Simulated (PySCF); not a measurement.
Isomers of CH6Si3. All species are isolated molecules in the gas phase. One relaxed conformer stands for each flexible species; it need not be the lowest. Strings in code marks are SMILES.

Calculation: ωB97X-D3(BJ)/def2-TZVP // PBE0-D3(BJ)/def2-TZVP run with PySCF. 

```
species                                          dipole moment (D)  HOMO (eV)
-----------------------------------------------  -----------------  ---------
`C1[SiH2][SiH]=[SiH]1`                                        0.72          …
`C1=[SiH][SiH2][SiH2]1`                                       1.24      -9.07
`[SiH2]=C=[SiH][SiH3]`                                           …      -8.66
`C=[Si]1[SiH2][SiH2]1`                                        0.82      -8.89
`[SiH]1[SiH](C)[SiH]=1`                                       0.59      -8.03
`C[Si]1=[SiH][SiH2]1`                                         1.89          …
`[SiH2]1[SiH2]C1=[SiH2]`                                      2.05      -8.83
`[SiH2]=C[SiH]=[SiH2]` (Si–C–Si–Si torsion 48°)                  –      -7.36
```

**Question.** Complete the blanks.

**Answer.** 
- `C1[SiH2][SiH]=[SiH]1`, HOMO (eV): -7.83
- `[SiH2]=C=[SiH][SiH3]`, dipole moment (D): 0.37
- `C[Si]1=[SiH][SiH2]1`, HOMO (eV): -7.88
